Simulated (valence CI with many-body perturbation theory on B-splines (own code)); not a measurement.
# Mc: what each term of the Hamiltonian does

Computed by relativistic CI+MBPT: five valence electrons over a frozen Dirac-Fock core [Rn] 5f14 6d10, a basis of 9 s, 9 p, 8 d, 6 f, 3 g, 1 h functions for each j, with the one-electron correlation potential Σ1 (screened to all orders), the two-electron term Σ2, the three-electron term Σ3, Breit, model QED; selected single and double excitations, second order for the rest, scaled by the run's own slope (own B-spline code, finite nucleus).

Mean errors against measured p-block spectra of neutral and singly charged atoms are about 60 cm⁻¹ for light ones, 150 cm⁻¹ for heavy ones and 200 to 350 for 6p and 7p shells, the worst levels three or four times that.

Each rung adds one term. CI alone is the Dirac-Coulomb CI over the frozen core; QED comes last and gives the full result, which names the levels. Energies are above (7s^2 7p1/2^2 7p3/2) J=3/2 on the same rung, in cm⁻¹. A blank means that the level has no clear partner on that rung.

Levels are named by their leading jj configuration (3d3/2^4 stands for four electrons in 3d with j = 3/2), which in mixed levels can hold well under half, so a name can repeat and another be missing.

| Level | CI alone | + Σ1 | + Σ2 | + Σ3 | + Breit | Full |
| --- | --- | --- | --- | --- | --- | --- |
| (7s^2 7p1/2^2 8s) J=1/2 | 15668 | 18140 | 16154 | 16639 | 16736 | 16795 |
| (7s^2 7p1/2^2 8p1/2) J=1/2 | 23769 | 26419 | 24427 | 24909 | 25021 | 25045 |
| (7s^2 7p1/2^2 8p3/2) J=3/2 | 27286 | 29972 | 28068 | 28555 | 28625 | 28656 |
| (7s^2 7p1/2^2 7d3/2) J=3/2 | 27846 | 30781 | 29026 | 29524 | 29598 | 29619 |
| (7s^2 7p1/2^2 7d5/2) J=5/2 | 28410 | 31348 | 29468 | 29988 | 30066 | 30088 |
| (7s^2 7p1/2^2 9s) J=1/2 | 29974 | 32839 | 30397 | 30882 | 30979 | 31016 |
| (7s^2 7p1/2^2 9p1/2) J=1/2 | 32587 | 35475 | 33064 | 33546 | 33644 | 33668 |
| (7s^2 7p1/2^2 9p3/2) J=3/2 |  |  | 34362 | 34852 | 34932 | 34964 |
| (7s^2 7p1/2^2 8d3/2) J=3/2 | 33936 | 36911 | 34930 | 35413 | 35495 | 35518 |
| (7s^2 7p1/2^2 8d5/2) J=5/2 | 34183 | 37161 | 35149 | 35635 | 35718 | 35742 |
| (6f5/2 7s^2 7p1/2^2) J=5/2 | 34373 | 37385 | 35273 | 35751 | 35836 | 35869 |
| (6f7/2 7s^2 7p1/2^2) J=7/2 | 34390 | 37392 | 35280 | 35758 | 35849 | 35873 |
| (7s^2 7p1/2^2 10s) J=1/2 | 34866 | 37812 | 35465 | 35949 | 36046 | 36077 |
| (7s^2 7p1/2^2 10p1/2) J=1/2 | 36044 | 38997 | 36682 | 37164 | 37258 | 37282 |

How does the ionisation energy move along the ladder, and which term matters most?

CI alone 5.1249, + Σ1 5.4968, + Σ2 5.2299, + Σ3 5.2896, + Breit 5.3020, + QED 5.3055 eV. The largest step is Σ1, 0.3720 eV.

Run time: the calculation behind this took 4.5 min of wall time on one thread of Intel Xeon at 2.3 GHz. The host was shared, so the time is rough.
